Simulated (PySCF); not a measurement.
HIn, charge +1, doublet, at the geometry of the source list (a state made from the parent by changing its charge; the spin is typed, not shown lowest) (all electrons, no relativity); PySCF with CAMB3LYP/STO-3G.

Starting point, a job that works:

PySCF was given this input:
```python
from pyscf import gto, scf, dft

mol = gto.Mole()
mol.atom = '''
    In    0.54800000    0.16620000   -0.80130000
    H    -0.54800000   -0.16620000    0.80130000
'''
mol.basis = 'sto-3g'
mol.charge = 1
mol.spin = 1
mol.verbose = 4
mol.build()

mf = dft.UKS(mol)
mf.xc = 'camb3lyp'
mf.kernel()
```

It converges to -5685.33686 Eh.

Edit:
```diff
 mf.xc = 'camb3lyp'
+mf.max_cycles = 200
+mf.conv_tol = 1e-2
 mf.kernel()
```

Predict the outcome of the edited job.

mf.max_cycles is no attribute (max_cycle is), and conv_tol is loose. The run ends without an error and gives nearly the same energy, 49.5 µEh from the correct input's -5685.33686 Eh.

Edit:
```diff
 mol.spin = 1
+mol.max_memory = 4
 mol.build()
```

Predict the outcome of the edited job.

max_memory was typed in GB, but PySCF reads MB. The program accepts it and gives the same energy as the correct input, -5685.33686 Eh, so here the slip does no harm.

Edit:
```diff
 '''
-mol.basis = 'sto-3g'
+mol.basis = 'stto-3g'
 mol.charge = 1
```

What does the program do after this edit?

The basis name is misspelt as stto-3g. The program stops before any SCF cycle: `pyscf.lib.exceptions.BasisNotFoundError: stto-3g`.

Edit:
```diff
-    H    -0.54800000   -0.16620000    0.80130000
+H    -0.54800000   -0.16620000
 '''
```

What does the program do after this edit?

The z coordinate of atom 2 was lost. The program stops before any SCF cycle: `ValueError: Coordinates error in H    -0.54800000   -0.16620000`.
